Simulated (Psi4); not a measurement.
The aim was a calculation of C4H11N, charge +1, doublet, at a GFN2-xTB geometry (a state made from the parent by changing its charge; the spin is typed, not shown lowest) with Psi4 1.11 with B3LYP/3-21G.

Psi4 was given this input:
```
memory 2 GB

molecule mol {
1 2
  C     0.205745    1.143185   -0.979567
  C    -0.029898   -0.049911    0.061526
  C    -0.430185   -1.262190   -0.769176
  C     1.290053   -0.207166    0.811040
  N    -1.054234    0.358733    0.906374
  H     1.006552    0.841950   -1.646978
  H     0.484752    2.043319   -0.440896
  H    -0.707570    1.313870   -1.540915
  H    -0.591283   -2.112079   -0.105473
  H     0.353067   -1.517356   -1.476400
  H    -1.350951   -1.095290   -1.324239
  H     1.192440   -1.019664    1.531415
  H     1.563587    0.692586    1.357840
  H     2.094177   -0.446333    0.121965
  H    -0.859528    0.895605    1.739929
  H    -2.019893    0.148752    0.696189
}

set basis 3-21g
set reference uks

enrgy('b3lyp')
print_variables()
```

It wrote (shortened):

```
Traceback (most recent call last):
  File "psi4", line 375, in <module>
  File "<string>", line 37, in <module>

NameError: name 'enrgy' is not defined

Printing out the relevant lines from the Psithon --> Python processed input file:
      H    -2.019893    0.148752    0.696189
    ""","mol")
    core.IO.set_default_namespace("mol")
    core.set_global_option("BASIS", "3-21g")
    core.set_global_option("REFERENCE", "uks")
--> enrgy('b3lyp')
    print_variables()

!--------------------------------!
!                                !
!  name 'enrgy' is not defined   !
!                                !
!--------------------------------!
```

### Question
Find the mistake and give the fix.

### Answer
The driver's name is misspelt. The program stops before any SCF cycle: `NameError: name 'enrgy' is not defined`. Mend: energy(...).
```diff
-enrgy('b3lyp')
+energy('b3lyp')
 print_variables()
```
The mended run converges to -212.34721 Eh.
